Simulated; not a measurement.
Co(PH2)(CO)4 (C4H2CoO4P) was relaxed with r2SCAN-D4 (def2-SVP) in these states: neutral singlet, neutral triplet. The geometries follow in no particular order.

A:

```tsv
atom	x (Å)	y (Å)	z (Å)
Co1	0.457	-0.031	0.374
P2	-1.709	0.120	-1.378
H3	-1.842	0.710	-2.675
H4	-3.063	-0.339	-1.310
C5	1.861	-0.080	1.538
O6	2.743	-0.111	2.271
C7	0.943	1.488	-0.481
O8	1.297	2.453	-0.997
C9	0.785	-1.600	-0.458
O10	1.033	-2.605	-0.958
C11	-0.854	-0.007	1.622
O12	-1.651	0.001	2.451
```

B:

| atom | x (Å) | y (Å) | z (Å) |
| --- | --- | --- | --- |
| Co1 | -0.2938 | -0.2752 | -0.0308 |
| P2 | 1.2992 | 1.3307 | -0.7986 |
| H3 | 1.0309 | 2.3777 | 0.1414 |
| H4 | 2.4398 | 0.8921 | -0.0516 |
| C5 | -1.4424 | -1.4515 | 0.6270 |
| O6 | -2.1853 | -2.2120 | 1.0550 |
| C7 | -1.5033 | 0.8066 | -0.7845 |
| O8 | -2.2704 | 1.5119 | -1.2647 |
| C9 | 0.4202 | 0.1376 | 1.5399 |
| O10 | 0.8654 | 0.3875 | 2.5705 |
| C11 | 0.5455 | -1.3971 | -1.1448 |
| O12 | 1.0941 | -2.1083 | -1.8588 |

Task: Judge from the bond lengths which geometry belongs to which state (an estimate).

Result: A is the neutral triplet (Co1–P2 2.789 Å, Co1–C5 1.825 Å, Co1–C9 1.806 Å); B is the neutral singlet (Co1–P2 2.389 Å, Co1–C5 1.771 Å, Co1–C9 1.774 Å).

Time and hardware: of two timed runs behind this (r2SCAN-D4/def2-SVP relaxation; inputs of 12 atoms), the shorter took 16 s of wall time and the longer 33 s, on one NVIDIA H100 GPU, with 2 threads of AMD EPYC 7R13. The hosts and some GPUs were shared with other jobs. The program was a development build.
